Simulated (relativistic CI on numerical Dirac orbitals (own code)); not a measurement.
Line list: Forbidden lines, Np V

Calculated at this level of theory: Dirac-Coulomb-Breit CI, separate exchange-only KLI orbitals for each configuration, QED by a radiative potential, valence Slater integrals scaled by 0.85, P86 correlation energy added to each configuration (own radial code, finite nucleus).

CI space (outside the closed core [Xe] 4f14 5d10 6s2): 5f3.6p6, 5f2.6p6.6d, 5f2.6p6.7s, 5f3.6p5.6d, 5f2.6p6.7p, 5f2.6p6.5g, 5f4.6p5, 5f2.6p6.7d, 5f2.6p6.8s, 5f2.6p6.6f, 5f.6p6.6d.6f, 5f2.6p6.8p, 5f.6p6.6d.7p, 5f3.6p5.7s, 5f2.6p6.7f, 5f2.6p6.8d, 5f2.6p6.9s, 5f.6p6.7s.7p, 5f2.6p6.9p, 5f.6p6.5g.7p, 5f.6p6.5g.6f, 5f.6p6.6f.7s, 5f.6p6.6d2, 6p6.6d3, 6p6.6d2.7s, 5f.6p5.6d3, 6p6.6d2.7p, 6p6.5g.6d2, 5f.6p6.6d.7s, 6p6.6d.7s2, 5f.6p5.6d2.7s, 6p6.6d.7s.7p, 6p6.5g.6d.7s. Double excitations out of closed p, d and f shells are left out; levels of such configurations are missing from the list, as are those of other unlisted configurations, and high levels can miss mixing partners.

| λ vac (nm) | Lower | Upper | Type | A (s⁻¹) | gf | Branching (%) |
| --- | --- | --- | --- | --- | --- | --- |
| 653.28 | 5f3.6p6 4I°_11/2 [2] | 5f3.6p6 2K°_13/2 [14] | M1 | 9.52e+00 | 8.53e-07 | 80.6 |
| 660.59 | 5f3.6p6 4F°_3/2 [3] | 5f3.6p6 2D°_5/2 [20] | M1 | 2.70e+00 | 1.06e-07 | 50.9 |
| 687.38 | 5f3.6p6 4I°_11/2 [2] | 5f3.6p6 2H°_11/2 [13] | M1 | 2.33e+00 | 1.98e-07 | 28.0 |
| 701.66 | 5f3.6p6 4I°_13/2 [4] | 5f3.6p6 2K°_15/2 [19] | M1 | 5.89e+00 | 6.96e-07 | 53.0 |
| 737.55 | 5f3.6p6 4I°_11/2 [2] | 5f3.6p6 4F°_9/2 [12] | M1 | 1.40e+00 | 1.14e-07 | 18.1 |
| 821.14 | 5f3.6p6 4I°_9/2 [1] | 5f3.6p6 2H°_9/2 [5] | M1 | 7.01e+00 | 7.09e-07 | 86.8 |
| 840.13 | 5f3.6p6 4F°_7/2 [8] | 5f3.6p6 2D°_5/2 [23] | M1 | 4.96e+00 | 3.15e-07 | 47.8 |
| 949.51 | 5f3.6p6 4I°_13/2 [4] | 5f3.6p6 2K°_13/2 [14] | M1 | 2.29e+00 | 4.33e-07 | 19.4 |
| 962.57 | 5f3.6p6 2H°_9/2 [5] | 5f3.6p6 4G°_9/2 [17] | M1 | 2.80e+00 | 3.89e-07 | 34.7 |
| 997.74 | 5f3.6p6 4I°_15/2 [7] | 5f3.6p6 2K°_15/2 [19] | M1 | 4.80e+00 | 1.15e-06 | 43.1 |
| 1023.3 | 5f3.6p6 4I°_13/2 [4] | 5f3.6p6 2H°_11/2 [13] | M1 | 2.13e+00 | 4.00e-07 | 25.6 |
| 1114.0 | 5f3.6p6 2H°_11/2 [13] | 5f3.6p6 2I°_11/2 [25] | M1 | 3.37e+00 | 7.53e-07 | 43.3 |
| 1117.1 | 5f3.6p6 4F°_9/2 [12] | 5f3.6p6 2G°_9/2 [24] | M1 | 7.97e+00 | 1.49e-06 | 53.0 |
| 1286.2 | 5f3.6p6 2H°_9/2 [5] | 5f3.6p6 2H°_11/2 [13] | M1 | 3.83e+00 | 1.14e-06 | 46.1 |
| 1473.8 | 5f3.6p6 2H°_9/2 [5] | 5f3.6p6 4F°_9/2 [12] | M1 | 4.31e+00 | 1.40e-06 | 55.9 |
| 1546.6 | 5f3.6p6 4G°_5/2 [10] | 5f3.6p6 2G°_7/2 [16] | M1 | 4.24e+00 | 1.22e-06 | 46.6 |
| 1850.1 | 5f3.6p6 4I°_9/2 [1] | 5f3.6p6 4I°_11/2 [2] | M1 | 5.96e+00 | 3.67e-06 | 100.0 |
| 2094.0 | 5f3.6p6 4I°_11/2 [2] | 5f3.6p6 4I°_13/2 [4] | M1 | 4.77e+00 | 4.39e-06 | 100.0 |
| 2129.4 | 5f3.6p6 4G°_7/2 [11] | 5f3.6p6 4G°_9/2 [17] | M1 | 2.90e+00 | 1.97e-06 | 35.9 |
| 2364.4 | 5f3.6p6 4I°_13/2 [4] | 5f3.6p6 4I°_15/2 [7] | M1 | 2.19e+00 | 2.93e-06 | 100.0 |

Terms are leading LS components. Brackets give the number of a level in order of energy, since labels repeat. The list gives strong lines, with weight on those to low levels, among the lowest 400 of 7755 levels, so that lines to higher ones, which can be the strongest, are missing. Levels whose partners in the same complex of configurations lie outside the list can be far off, and so can their lines. Rates are taken at the computed energies, electric ones in the length gauge.

At this charge configurations can still be misplaced by up to about 7 % of their energy. Levels and lines within the n = 5 or 6 shells can be off by up to 10 % or somewhat more, and those that change n by about 2 %, since core polarisation is missing. Levels that differ in their count of f electrons can be misplaced by several ten thousand cm⁻¹, since the correlation energy of f electrons is missing or only estimated; rates across such gaps can be off by orders of magnitude.

LS names give the leading component of a level, which can be under half, so a name can repeat, a term be missing and a line seem to break the LS rules.

Timing: the calculation behind this took 24 s (wall time) on one thread of Intel Xeon Platinum 8259CL (Skylake/Cascade Lake). The host was shared with other jobs.
